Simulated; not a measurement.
Reactions of C₃H₉Cl₂GaSi, SMILES `C[Si](C)(C)[Ga]([Cl])[Cl]`.

Calculated with an electronic-structure code (gas phase, PBE0-D4/def2-TZVP geometries, no zero-point term in ΔE). CBS: MP2 limit from def2 TZ/QZ plus the TZ coupled-cluster correction, frozen cores. This one scheme is used for every species, atoms too. DFT in def2-TZVPP. No spin–orbit coupling; open shells (•) take unrestricted orbitals. Spin–orbit coupling would lower the free atoms: a little for C, Cl, Si; clearly for Ga. Bonds to Br, Ga, Se are less sure, by a few kJ/mol each and by 10 to 20 or more in all where they break to atoms, as the def2 sets lack core-valence functions. Scalar relativity is left out up to krypton. Each species was taken in one conformer, which may not be the lowest.

```tsv
reaction	ωB97M-V (eV)
`C[Si](C)(C)[Ga]([Cl])[Cl]` + HCl → `C[Si](C)(C)Cl` + `[Cl][GaH][Cl]`	-0.92
`C[Si](C)(C)[Ga]([Cl])[Cl]` + `NN` → `C[Si](C)(C)NN` + `[Cl][GaH][Cl]`	-0.23
`C[Si](C)(C)[Ga]([Cl])[Cl]` → 3 C• + 2 Cl• + Ga• + 9 H• + Si•	59.86
`C[Si](C)(C)[Ga]([Cl])[Cl]` + `Cl[Si](Cl)(Cl)[SeH]` → `C[Si](C)(C)[Se][Si](Cl)(Cl)Cl` + `[Cl][GaH][Cl]`	-0.61
`C[Si](C)(C)[Ga]([Cl])[Cl]` + `N=C=O` → `O=C=[N][Ga]([Cl])[Cl]` + `C[SiH](C)C`	-0.32
`C[Si](C)(C)[Ga]([Cl])[Cl]` + HBr → `[Cl][Ga]([Cl])[Br]` + `C[SiH](C)C`	-0.85
`C[Si](C)(C)[Ga]([Cl])[Cl]` → `[CH3][Ga]([Cl])[Cl]` + `C[Si]C`	2.68
`C[Si](C)(C)[Ga]([Cl])[Cl]` + HCl → `[Cl][Ga]([Cl])[Cl]` + `C[SiH](C)C`	-0.73
`C[Si](C)(C)[Ga]([Cl])[Cl]` + `CC(C)N` → `CC(C)[NH][Ga]([Cl])[Cl]` + `C[SiH](C)C`	-0.08
`C[Si](C)(C)[Ga]([Cl])[Cl]` + `O[SiH3]` → `[SiH3][O][Ga]([Cl])[Cl]` + `C[SiH](C)C`	-0.28
```

Problem. Give the CCSD(T)/CBS values in the same order. (Estimate.)

Solution. The program gave: -0.83, -0.15, 59.81, -0.59, -0.34, -0.82, 2.72, -0.68, -0.13, -0.29 eV.

Largest T1 diagnostic: 0.018, for `N=C=O`.

Wall times of runs on species here (2 to 18 atoms): PBE0-D4/def2-TZVPP single point (20 runs), 0.2 to 16 s each on 2 to 8 threads, plus one NVIDIA H100 GPU for 3 of the runs; PBE0-D4/def2-TZVP vibrational analysis (18 runs), 1.5 s to 4.8 min each on 2 to 4 threads, plus one NVIDIA H100 GPU for 2 of the runs. They ran on various AMD EPYC, Arm Neoverse and Intel Xeon processors (where recorded). Some hosts and some GPUs were shared, so the times are rough. The program was a development build.
